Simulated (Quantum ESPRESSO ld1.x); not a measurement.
Input (ld1.x (Quantum ESPRESSO 7.5)):

```
 &input
    atom='Po',
    iswitch=1,
    rel=2,
    dft='PBE',
    config='[Xe] 4f13 5d9.5 6s2 6p3.5',
    rel_dist='energy',
    verbosity='high',
    lsmall=.true.,
    prefix='ld1',
    max_out_wfc=37,
    file_charge='ld1.rho',
 /
```

Output (excerpt):

```
     Program LD1 v.7.5 starts

     --------------------------- All-electron run ----------------------------

     dirac relativistic calculation

     atomic number is 84.00
     dft =PBE   lsd =0 sic =0 latt =0  beta=0.20 tr2=1.0E-14
     Exchange-correlation= PBE
                           (   1   4   3   4   0   0   0)
     mesh =2131 r(mesh) = 100.40211 a.u. xmin = -8.00 dx = 0.00800
     1 Ry =  13.60569312 eV, c = 137.03599908

     n l j   nl                  e(Ry)          e(Ha)          e(eV)
     Spin orbit split results
     1 0 0.5 1S 1( 2.00)   -6846.972933947   -3423.486466974 -93157.8125607
     2 0 0.5 2S 1( 2.00)   -1237.320603065    -618.660301533 -16834.6044201
     2 1 0.5 2P 1( 2.00)   -1189.221453420    -594.610726710 -16180.1821505
     2 1 1.5 2P 1( 4.00)   -1008.658073822    -504.329036911 -13723.4922185
     3 0 0.5 3S 1( 2.00)    -302.933776429    -151.466888215  -4121.6239987
     3 1 0.5 3P 1( 2.00)    -281.231570294    -140.615785147  -3826.3504419
     3 1 1.5 3P 1( 4.00)    -240.661313562    -120.330656781  -3274.3639789
     4 0 0.5 4S 1( 2.00)     -72.861619561     -36.430809780   -991.3328362
     4 1 0.5 4P 1( 2.00)     -63.387559417     -31.693779708   -862.4316812
     4 1 1.5 4P 1( 4.00)     -53.242239111     -26.621119555   -724.3975665
     3 2 1.5 3D 1( 4.00)    -205.320272612    -102.660136306  -2793.5246211
     3 2 2.5 3D 1( 6.00)    -196.759534823     -98.379767411  -2677.0498498
     5 0 0.5 5S 1( 2.00)     -14.948097570      -7.474048785   -203.3792283
     5 1 0.5 5P 1( 2.00)     -11.555865297      -5.777932648   -157.2255570
     5 1 1.5 5P 1( 4.00)      -9.457345894      -4.728672947   -128.6737460
     4 2 1.5 4D 1( 4.00)     -37.890633228     -18.945316614   -515.5283279
     4 2 2.5 4D 1( 6.00)     -35.988799796     -17.994399898   -489.6525659
     4 3 2.5 4F 1( 6.00)     -16.047535762      -8.023767881   -218.3378470
     4 3 3.5 4F 1( 7.00)     -15.596057375      -7.798028688   -212.1951706
     5 2 1.5 5D 1( 4.00)      -4.596789074      -2.298394537    -62.5425015
     5 2 2.5 5D 1( 5.50)      -4.312758573      -2.156379286    -58.6780697
     6 0 0.5 6S 1( 2.00)      -2.748224809      -1.374112405    -37.3915034
     6 1 0.5 6P 1( 2.00)      -1.920330605      -0.960165303    -26.1274289
     6 1 1.5 6P 1( 1.50)      -1.644238584      -0.822119292    -22.3710056
     Averaged results
     1 0     1S 1( 2.00)   -6846.972933947   -3423.486466974 -93157.8125607
     2 0     2S 1( 2.00)   -1237.320603065    -618.660301533 -16834.6044201
     2 1     2P 1( 6.00)   -1068.845867022    -534.422933511 -14542.3888625
     3 0     3S 1( 2.00)    -302.933776429    -151.466888215  -4121.6239987
     3 1     3P 1( 6.00)    -254.184732473    -127.092366236  -3458.3594666
     4 0     4S 1( 2.00)     -72.861619561     -36.430809780   -991.3328362
     4 1     4P 1( 6.00)     -56.624012546     -28.312006273   -770.4089381
     3 2     3D 1(10.00)    -200.183829939    -100.091914969  -2723.6397583
     5 0     5S 1( 2.00)     -14.948097570      -7.474048785   -203.3792283
     5 1     5P 1( 6.00)     -10.156852361      -5.078426181   -138.1910163
     4 2     4D 1(10.00)     -36.749533169     -18.374766584   -500.0028707
     4 3     4F 1(13.00)     -15.789548113      -7.894774056   -214.8277462
     5 2     5D 1( 9.50)      -4.426370773      -2.213185387    -60.2238424
     6 0     6S 1( 2.00)      -2.748224809      -1.374112405    -37.3915034
     6 1     6P 1( 3.50)      -1.736269258      -0.868134629    -23.6231467

     final scf error:  1.1E-15 reached in  26 iterations

     Etot =  -44479.539472 Ry,  -22239.769736 Ha, -605174.964302 eV

     Ekin =   52291.414095 Ry,   26145.707048 Ha,  711460.933148 eV
     Encl = -112772.866702 Ry,  -56386.433351 Ha,-1534353.016953 eV
     Eh   =   16812.102778 Ry,    8406.051389 Ha,  228740.311151 eV
     Exc  =    -810.189642 Ry,    -405.094821 Ha,  -11023.191647 eV

     normalization and overlap integrals

     s(1S/1S) =  1.000000  <r> =   0.0155  <r2> =    0.0003  r(max) =   0.0094
     LC norm =  0.89654755 + SC norm =  0.10345245 =  1.00000000
     s(2S/2S) =  1.000000  <r> =   0.0646  <r2> =    0.0050  r(max) =   0.0553
     LC norm =  0.97604617 + SC norm =  0.02395383 =  1.00000000
     s(2P/2P) =  1.000000  <r> =   0.0529  <r2> =    0.0035  r(max) =   0.0408
     LC norm =  0.97595611 + SC norm =  0.02404389 =  1.00000000
     s(2P/2P) =  1.000000  <r> =   0.0621  <r2> =    0.0047  r(max) =   0.0483
     LC norm =  0.97900823 + SC norm =  0.02099177 =  1.00000000
     s(3S/3S) =  1.000000  <r> =   0.1681  <r2> =    0.0325  r(max) =   0.1565
     LC norm =  0.99190564 + SC norm =  0.00809436 =  1.00000000
     s(3P/3P) =  1.000000  <r> =   0.1587  <r2> =    0.0294  r(max) =   0.1456
     LC norm =  0.99196158 + SC norm =  0.00803842 =  1.00000000
     s(3P/3P) =  1.000000  <r> =   0.1754  <r2> =    0.0357  r(max) =   0.1616
     LC norm =  0.99284998 + SC norm =  0.00715002 =  1.00000000
     s(4S/4S) =  1.000000  <r> =   0.3689  <r2> =    0.1538  r(max) =   0.3483
     LC norm =  0.99716449 + SC norm =  0.00283551 =  1.00000000
     s(4P/4P) =  1.000000  <r> =   0.3693  <r2> =    0.1553  r(max) =   0.3455
     LC norm =  0.99726220 + SC norm =  0.00273780 =  1.00000000
     s(4P/4P) =  1.000000  <r> =   0.4037  <r2> =    0.1852  r(max) =   0.3773
     LC norm =  0.99760182 + SC norm =  0.00239818 =  1.00000000
     s(3D/3D) =  1.000000  <r> =   0.1521  <r2> =    0.0272  r(max) =   0.1251
     LC norm =  0.99296269 + SC norm =  0.00703731 =  1.00000000
     s(3D/3D) =  1.000000  <r> =   0.1571  <r2> =    0.0289  r(max) =   0.1291
     LC norm =  0.99319681 + SC norm =  0.00680319 =  1.00000000
     s(5S/5S) =  1.000000  <r> =   0.7987  <r2> =    0.7139  r(max) =   0.7447
     LC norm =  0.99918085 + SC norm =  0.00081915 =  1.00000000
     s(5P/5P) =  1.000000  <r> =   0.8440  <r2> =    0.8012  r(max) =   0.7751
     LC norm =  0.99926696 + SC norm =  0.00073304 =  1.00000000
     s(5P/5P) =  1.000000  <r> =   0.9266  <r2> =    0.9657  r(max) =   0.8532
     LC norm =  0.99937657 + SC norm =  0.00062343 =  1.00000000
     s(4D/4D) =  1.000000  <r> =   0.4056  <r2> =    0.1899  r(max) =   0.3683
     LC norm =  0.99780250 + SC norm =  0.00219750 =  1.00000000
     s(4D/4D) =  1.000000  <r> =   0.4164  <r2> =    0.1999  r(max) =   0.3773
     LC norm =  0.99788867 + SC norm =  0.00211133 =  1.00000000
     s(4F/4F) =  1.000000  <r> =   0.4199  <r2> =    0.2090  r(max) =   0.3293
     LC norm =  0.99823409 + SC norm =  0.00176591 =  1.00000000
     s(4F/4F) =  1.000000  <r> =   0.4256  <r2> =    0.2146  r(max) =   0.3346
     LC norm =  0.99826891 + SC norm =  0.00173109 =  1.00000000
     s(5D/5D) =  1.000000  <r> =   1.0988  <r2> =    1.3815  r(max) =   0.9543
     LC norm =  0.99955511 + SC norm =  0.00044489 =  1.00000000
     s(5D/5D) =  1.000000  <r> =   1.1328  <r2> =    1.4691  r(max) =   0.9853
     LC norm =  0.99957923 + SC norm =  0.00042077 =  1.00000000
     s(6S/6S) =  1.000000  <r> =   1.8897  <r2> =    3.9944  r(max) =   1.6975
     LC norm =  0.99983551 + SC norm =  0.00016449 =  1.00000000
     s(6P/6P) =  1.000000  <r> =   2.1755  <r2> =    5.3224  r(max) =   1.9140
     LC norm =  0.99987764 + SC norm =  0.00012236 =  1.00000000
     s(6P/6P) =  1.000000  <r> =   2.4131  <r2> =    6.5421  r(max) =   2.1237
     LC norm =  0.99990039 + SC norm =  0.00009961 =  1.00000000

     LC charge = 81.40797312 + SC charge =  0.59202688 = 82.00000000

     ------------------------ End of All-electron run ------------------------
```

Run on one thread of a shared host, so times are rough (Intel(R) Xeon(R) Processor @ 2.60GHz): 0.83 s of CPU time, 0.86 s wall, 26 iterations on 2131 mesh points.
